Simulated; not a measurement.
All-electron atom: Rf XI in [Hg] 5f13 6p1 (not the ground configuration).

Calculated with a radial shooting solver on a logarithmic mesh with Libxc functionals: non-relativistic Kohn-Sham, PBE, spin-polarised, spherical densities, point nucleus; open shells are filled with parallel spins first (spin-orbit coupling, left out, can overturn this in heavy ions); relativity is left out, which matters for an element this heavy.

Energy parts (eV):
| part | energy |
|---|---|
| total | -933734.48 |
| kinetic | 933577.51 |
| electron-nucleus | -2201631.84 |
| Hartree | 348680.55 |
| exchange-correlation | -14360.70 |

Orbitals (lengths in bohr, moments of r in powers of bohr):
\begin{tabular}{lrrrr}
orbital & occ. & eigenvalue (eV) & <r^2> & <r> \\ \hline
1s up & 1 & -129738.3 & 0.0002819 & 0.01453 \\
1s down & 1 & -129738.2 & 0.0002819 & 0.01453 \\
2s up & 1 & -23188.72 & 0.004288 & 0.06052 \\
2s down & 1 & -23188.67 & 0.004288 & 0.06052 \\
2p up & 3 & -22533.01 & 0.003138 & 0.05096 \\
2p down & 3 & -22532.95 & 0.003138 & 0.05096 \\
3s up & 1 & -6189.776 & 0.02536 & 0.1493 \\
3s down & 1 & -6189.476 & 0.02536 & 0.1493 \\
3p up & 3 & -5859.965 & 0.02299 & 0.1411 \\
3p down & 3 & -5859.675 & 0.02299 & 0.1411 \\
3d up & 5 & -5243.522 & 0.01719 & 0.1216 \\
3d down & 5 & -5243.295 & 0.01719 & 0.1216 \\
4s up & 1 & -1769.598 & 0.1091 & 0.3116 \\
4s down & 1 & -1769.434 & 0.1091 & 0.3116 \\
4p up & 3 & -1610.597 & 0.1081 & 0.3091 \\
4p down & 3 & -1610.422 & 0.1081 & 0.3091 \\
4d up & 5 & -1312.331 & 0.1041 & 0.3014 \\
4d down & 5 & -1312.136 & 0.1040 & 0.3014 \\
4f up & 7 & -893.7686 & 0.09122 & 0.2812 \\
4f down & 7 & -893.5049 & 0.09120 & 0.2812 \\
5s up & 1 & -509.0235 & 0.4311 & 0.6216 \\
5s down & 1 & -508.1444 & 0.4308 & 0.6214 \\
5p up & 3 & -442.4052 & 0.4594 & 0.6404 \\
5p down & 3 & -441.5041 & 0.4589 & 0.6401 \\
5d up & 5 & -322.8561 & 0.5349 & 0.6877 \\
5d down & 5 & -321.8926 & 0.5340 & 0.6872 \\
6s up & 1 & -182.9851 & 1.790 & 1.272 \\
6s down & 1 & -181.2905 & 1.793 & 1.273 \\
5f up & 7 & -175.5650 & 0.7943 & 0.8281 \\
5f down & 6 & -174.4006 & 0.7905 & 0.8261 \\
6p up & 1 & -160.4526 & 2.035 & 1.356 \\
6p down & 0 & -158.7879 & 2.043 & 1.358 \\
\end{tabular}

The highest occupied level is 6p up at -160.45 eV. The density falls to 0.001 e/bohr^3 at r = 2.53 bohr. The electron density at the nucleus is 8.153e+05 e/bohr^3. The spin density at the nucleus is -1.1061 e/bohr^3 (1s -0.2099, 2s -0.0998, 3s -0.1660, 4s -0.0951, 5s -0.4531, 6s -0.0822). Summed over all electrons, <r^2> = 28.45 bohr^2, which gives a Langevin (diamagnetic) susceptibility term of -22.5 x 10^-6 cm^3/mol.

Run time: the run behind this needed 0.24 s of wall time on one thread (processor not recorded).
